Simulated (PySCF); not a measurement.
Numbering as in the mapped SMILES `[CH3:1][Si:2]([CH3:3])([CH3:4])[c:5]1[n:6][n:7][cH:8][o:9]1` (H(Xn): hydrogen on atom n).

PySCF calculation with NMR shieldings at PBE0/pcSseg-1/GIAO and geometry from GFN2-xTB; in vacuum, one conformer, equivalent nuclei averaged, relativity neglected.

δ = σ(ref) − σ, references computed at the same level: TMS for 13C, 1H, 29Si; 15N against NH3; H2O for 17O.

```
            atoms  nucleus  count  Hirshfeld charge  δ (ppm)
         C1/C3/C4      13C      3             -0.21     -0.7
               N6      15N      1             -0.15        ?
               O9      17O      1             -0.06        ?
H(C1)/H(C3)/H(C4)       1H      9              0.04     0.43
               C5      13C      1              0.02    175.3
               C8      13C      1              0.08    159.7
            H(C8)       1H      1              0.08     8.34
              Si2     29Si      1              0.42        ?
               N7      15N      1             -0.15    355.1
```

Estimate the values marked ?.

Answers


- Si2: -9.3 ppm, silicon bonded to 4 C
- N6: 369.7 ppm, pyridine-type nitrogen of an azole
- O9: 347.5 ppm, aromatic ring oxygen

Shifts are as computed. Against solution values, carbons near 30 ppm lie about +3 ppm off and those near 130 ppm about +5 ppm. Of 1211 compounds with measured shifts, 218 miss one by over three times the rms of a fit or turn the order of signals round; such compounds aren't used in these exercises. Unscaled 17O shifts of doubly bonded oxygen tend to come out too high, by tens of ppm or more. Experimental scales use liquid or dissolved standards, which lie at an offset from isolated NH3 (liquid NH3: subtract about 20 ppm) and H2O (liquid H2O: subtract about 36 ppm). Unscaled 15N shifts of sp2 nitrogen come out 20 to 40 ppm too high even then.

The PBE0/pcSseg-1 NMR shielding run behind this (19 atoms in its input) needed 96 s of wall time on one thread (processor not recorded).
